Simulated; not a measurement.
Basis-set extrapolation for C₂H₄ClFSi, SMILES `F/C(Cl)=C\[SiH3]` (PBE0-D4/def2-TZVP geometry, frozen core). Multiplicity 1, RHF reference.

```
                      def2-TZVPP   def2-QZVPP
                 HF  -925.998756  -926.028163
    MP2 correlation    -0.879195    -0.952299
CCSD(T) correlation    -0.962198      not run
```

Energies in hartree. Use E(X) = E(∞) + A·exp(−7.88·√X) for Hartree–Fock and E(X) = E(∞) + B·X^(−2.97) for correlation, with X = 3 and 4, and add CCSD(T) minus MP2 of the smaller set to the MP2 limit.

Question: What is the CCSD(T) energy at the basis-set limit?

Answer: HF limit: -926.028163 + (-0.029407) × 0.13774 = -926.03221. MP2 limit: -0.952299 + (-0.073104) × 0.74074 = -1.00645. Higher-order term: -0.962198 − (-0.879195) = -0.08300. Total: -927.12166 hartree, 421.9 kJ/mol below CCSD(T)/def2-TZVPP.

Wall times of runs on this molecule (9 atoms): PBE0-D4/def2-TZVPP single point, 2.1 s; CCSD(T)/def2-TZVPP single point, 78 s. They ran on 4 threads of Arm Neoverse V2. The hosts were shared with other jobs. The program was a development build.
